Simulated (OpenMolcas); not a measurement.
Ni3+: moving the ligands

Ni3+ with 6 ligands (cyanide (C-bound)) in octahedral coordination (Oh) at 1.94 Å. A charge of +0.5 e stands 3.2 Å behind each ligand. Ligand basis ANO-RCC-VDZP.
```
Ni    0.0000    0.0000    0.0000
C     1.9400    0.0000    0.0000
N     3.1000    0.0000    0.0000
C     0.0000    1.9400    0.0000
N     0.0000    3.1000    0.0000
C    -1.9400    0.0000    0.0000
N    -3.1000    0.0000    0.0000
C     0.0000   -1.9400    0.0000
N     0.0000   -3.1000    0.0000
C     0.0000    0.0000    1.9400
N     0.0000    0.0000    3.1000
C     0.0000    0.0000   -1.9400
N     0.0000    0.0000   -3.1000
```

| Quantity | Value |
| --- | --- |
| Program | OpenMolcas 26.06 |
| Method | CASSCF |
| Basis | ANO-RCC-VTZP [6s5p3d2f1g] |
| Scalar Hamiltonian | DKH2, point nucleus |
| Active space | 7 electrons in 5 orbitals (3d) |
| State averaging | 2S+1 = 4 even, 10 roots; 2S+1 = 2 even, 40 roots |
| Spin-orbit coupling | state interaction with AMFI integrals over the reference wave functions |

Runs around this geometry, states (labels of O, the rotations of Oh). Energies in cm-1 above the lowest state or level, χT in cm3 K/mol; under a threefold ground state the first gap can be a small split of the lowest multiplet, not the spin-orbit step; 10Dq and B are least-squares fits to the states below 45000 cm-1, weighted by degeneracy, with a free offset, and given where the rms deviation is under 5 % of |10Dq| (or 100 cm-1) and under 700 cm-1.

| R (Å) | Ground state | First state of that spin | 10Dq | B (rms of fit) | First gap with spin-orbit (degeneracies) | χT at 300 K | First state of another spin |
| --- | --- | --- | --- | --- | --- | --- | --- |
| 1.84 | 2E | 24399 | 28551 | 865 (593) | 8222 (4, 2) | 0.422 | 4T1 8854 |
| 1.94 | 2E | 17278 |  |  | 325.0 (4, 2) | 1.031 | 4T1 549.8 |
| 1.99 | 4T1 | 4T2 17936 |  |  | 415.8 (2, 4) | 3.136 | 2E 2707 |

The ground state changes within this set.

Without dynamic correlation the repulsion within the d shell is too large (B by tens of per cent), so at a given field states of lower spin stand too high. Ligand-to-metal charge-transfer states are missing. With cyanide B can be far above the real value. With no ligand orbital active B as a rule stays too high, so bands that hang on it stand too high and its fall with covalency is understated. No π* orbital is active, which lowers the field, and the bond length is a model value, so 10Dq can be off either way by tens of per cent, and charge-transfer states below the high d-d states are missing. An orbital doublet at a regular site is open to a Jahn-Teller distortion, which this geometry leaves out (holds for R = 1.84; R = 1.94). The least metal-like active orbital is 75 % on the metal (Löwdin) and no ligand orbital is active, so the numbers are rough (holds for R = 1.84). The least metal-like active orbital is 78 % on the metal (Löwdin) and no ligand orbital is active, so the numbers are rough (holds for R = 1.94). An orbital triplet at a regular site is open to Jahn-Teller coupling, which can distort the site and quench the lowest spin-orbit gaps and is left out (holds for R = 1.99). This shell can be high or low spin here, a state of another spin lies low, and with metal d orbitals alone active their balance is uncertain, so the ground spin may be wrong (holds for R = 1.99). The least metal-like active orbital is 83 % on the metal (Löwdin) and no ligand orbital is active, so the numbers are rough (holds for R = 1.99). No measured value stands beside these numbers; the geometry was imposed, not optimised, and the real ion may take another.

Run times: 3 timed runs behind this (inputs of 13 atoms) took 80 to 97 s of wall time each, on one thread of Arm Neoverse V1 or Intel Xeon Platinum 8259CL (Skylake/Cascade Lake). Launch command: `OMP_NUM_THREADS=1 MOLCAS_MEM=2457 MOLCAS_PROJECT=a pymolcas a.inp > a.log`. The hosts were shared, so the times are rough.
